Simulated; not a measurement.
Values are calculated unless marked as measured or tabulated.
The carbon ion C3+, configuration [He] 3d1 (not the ground configuration). Code: a radial shooting solver on a logarithmic mesh with Libxc functionals. Model: scalar-relativistic Kohn-Sham, BLYP, spin-polarised, spherical densities, finite nucleus; open shells are filled with parallel spins first; Fermi nuclear charge, rms radius 2.4702 fm.

Unscreened Slater integrals over Kohn-Sham orbitals (eV). They are taken over the spin-up orbitals.

F0(3d,3d): 9.4766
F2(3d,3d): 5.0241
F4(3d,3d): 3.2828
F0(3d,1s): 12.207
G2(3d,1s): 0.039999
F0(1s,1s): 95.778

Derived for the open shells (J is the average intra-shell exchange parameter used in DFT+U). 3d: Racah B = F2/49 - 5 F4/441 = 0.06531 eV, C = 35 F4/441 = 0.2605 eV, C/B = 3.99, F4/F2 = 0.653, J = (F2 + F4)/14 = 0.5933 eV.

Run time: the calculation behind this took 0.13 s of wall time on one thread (processor not recorded).
